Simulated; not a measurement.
`BCC(F)Br`, relaxed with RKS PBE0-D4/def2-TZVP from a PBE-D4/def2-SVP geometry. The force threshold is 0.005 eV/Å; the program also tests the step.

The species carries charge 0 and has multiplicity 1.

Start:

```xyz
10

B     0.353   -1.278   -0.779
C     0.285    0.243   -0.409
C    -0.485    0.570    0.848
F     0.103   -0.025    1.929
Br   -0.562    2.533    1.174
H    -0.351   -2.104   -0.227
H     1.087   -1.631   -1.684
H    -0.184    0.743   -1.291
H     1.305    0.686   -0.365
H    -1.550    0.262    0.804
```

```json
{"step": "1", "energy (eV)": "-75582.3713", "largest force (eV/Å)": "0.632", "largest move (Å)": "0.000"}
{"step": "2", "energy (eV)": "-75582.4087", "largest force (eV/Å)": "0.177", "largest move (Å)": "0.029"}
{"step": "3", "energy (eV)": "-75582.4114", "largest force (eV/Å)": "0.116", "largest move (Å)": "0.017"}
{"step": "4", "energy (eV)": "-75582.4126", "largest force (eV/Å)": "0.023", "largest move (Å)": "0.012"}
{"step": "5", "energy (eV)": "-75582.4128", "largest force (eV/Å)": "0.019", "largest move (Å)": "0.009"}
{"step": "6", "energy (eV)": "-75582.4129", "largest force (eV/Å)": "0.015", "largest move (Å)": "0.020"}
{"step": "7", "energy (eV)": "-75582.4130", "largest force (eV/Å)": "0.015", "largest move (Å)": "0.010"}
{"step": "8 (rejected)", "energy (eV)": "-75582.1838", "largest force (eV/Å)": "2.849", "largest move (Å)": "0.119"}
{"step": "9", "energy (eV)": "-75582.4131", "largest force (eV/Å)": "0.009", "largest move (Å)": "0.016"}
{"step": "10", "energy (eV)": "-75582.4131", "largest force (eV/Å)": "0.006", "largest move (Å)": "0.014"}
{"step": "11 (rejected)", "energy (eV)": "-75582.4131", "largest force (eV/Å)": "0.020", "largest move (Å)": "0.005"}
{"step": "12", "energy (eV)": "-75582.4132", "largest force (eV/Å)": "0.008", "largest move (Å)": "0.002"}
{"step": "13", "energy (eV)": "-75582.4132", "largest force (eV/Å)": "0.001", "largest move (Å)": "0.001"}
```

End:

```xyz
10

B     0.339   -1.268   -0.780
C     0.297    0.245   -0.407
C    -0.472    0.567    0.839
F     0.133    0.002    1.919
Br   -0.590    2.497    1.154
H    -0.406   -2.057   -0.276
H     1.094   -1.637   -1.630
H    -0.184    0.735   -1.268
H     1.297    0.689   -0.363
H    -1.508    0.228    0.811
```

Hardware: 4 threads of an Arm Neoverse V2 on a shared host. Wall time 47 s, peak host memory 0.57 GiB.
